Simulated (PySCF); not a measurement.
The same groups moved round the core (silole methyl). Isolated molecules, 0 K electronic values unless said otherwise. Strings in code marks are SMILES.

The S1 excitation (TDA) from two functionals at the same geometries (PBE0-D3(BJ)/def2-TZVP), both in PySCF: PBE-D3(BJ)/def2-TZVP and ωB97X-D3(BJ)/def2-TZVP. Excitations are Tamm–Dancoff values on a coarser integration grid. The basis has no diffuse functions, so Rydberg states are missing or too high.

| species | PBE-D3(BJ)/def2-TZVP (eV) | ωB97X-D3(BJ)/def2-TZVP (eV) |
|---|---|---|
| `CC1=CC=C[SiH2]1` | 4.37 | 4.72 |
| `CC1=C[SiH2]C=C1` | 4.49 | 4.89 |
| `C1=C[SiH](C)C=C1` | 4.51 | 4.85 |

Over these rows, drawn at random from the members with no instability flagged (it was tested for open shells, ions and some series alone), PBE minus ωB97X-D3(BJ): mean -0.36 eV, from -0.39 eV to -0.35 eV.
